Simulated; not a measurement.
Minus the highest occupied eigenvalue as an estimate of the ionisation energy, Ag20+ to Ag39+. The LB94 potential has the -1/r tail that LDA and GGA lack but no energy functional. All-electron calculation, Dirac Kohn-Sham, LB94 model potential, spin-unpolarised, spherical densities, finite nucleus; open shells fill j = l - 1/2 first; Fermi nuclear charge, rms radius 4.5454 fm. Program: a radial shooting solver on a logarithmic mesh with Libxc functionals.

species  configuration   HOMO  -e(HOMO) (eV)  <r> (bohr)  IE, NIST (eV)       kind
Ag20+         [Ar] 3d9  3d5/2         942.43       0.332            946     theory
Ag21+         [Ar] 3d8  3d5/2         1008.6       0.327           1013     theory
Ag22+         [Ar] 3d7  3d5/2         1076.4       0.322           1082     theory
Ag23+         [Ar] 3d6  3d5/2         1145.7       0.317           1149     theory
Ag24+         [Ar] 3d5  3d5/2         1216.6       0.312           1231     theory
Ag25+         [Ar] 3d4  3d3/2         1297.4       0.305           1308     theory
Ag26+         [Ar] 3d3  3d3/2         1371.9       0.301           1382     theory
Ag27+         [Ar] 3d2  3d3/2         1448.0       0.296           1460     theory
Ag28+         [Ar] 3d1  3d3/2         1525.7       0.292           1535     theory
Ag29+             [Ar]  3p3/2         1743.0       0.329           1747  semi-emp.
Ag30+     [Ne] 3s2 3p5  3p3/2         1813.7       0.326           1811  semi-emp.
Ag31+     [Ne] 3s2 3p4  3p3/2         1885.3       0.323           1888  semi-emp.
Ag32+     [Ne] 3s2 3p3  3p3/2         1957.8       0.320           1979  semi-emp.
Ag33+     [Ne] 3s2 3p2  3p1/2         2075.7       0.310           2077  semi-emp.
Ag34+     [Ne] 3s2 3p1  3p1/2         2151.5       0.307           2131  semi-emp.
Ag35+         [Ne] 3s2  3s1/2         2306.8       0.320           2302  semi-emp.
Ag36+         [Ne] 3s1  3s1/2         2380.3       0.317         2372.0  semi-emp.
Ag37+             [Ne]  2p3/2         5524.0       0.116           5558  semi-emp.
Ag38+     [He] 2s2 2p5  2p3/2         5724.8       0.115           5753  semi-emp.
Ag39+     [He] 2s2 2p4  2p3/2         5928.0       0.114           5966  semi-emp.

Reference values: NIST Atomic Spectra Database (exp. = measured, semi-emp. = semi-empirical, theory = theoretical value adopted there). Spin polarisation and multiplet splitting are left out.

Beside tabulated values, note that spin-unpolarised runs miss the spin-polarisation part of the exchange energy of open shells.

Timing: 20 timed runs behind this needed 0.03 to 0.06 s of wall time each (median 0.04 s), on one thread (processor not recorded).
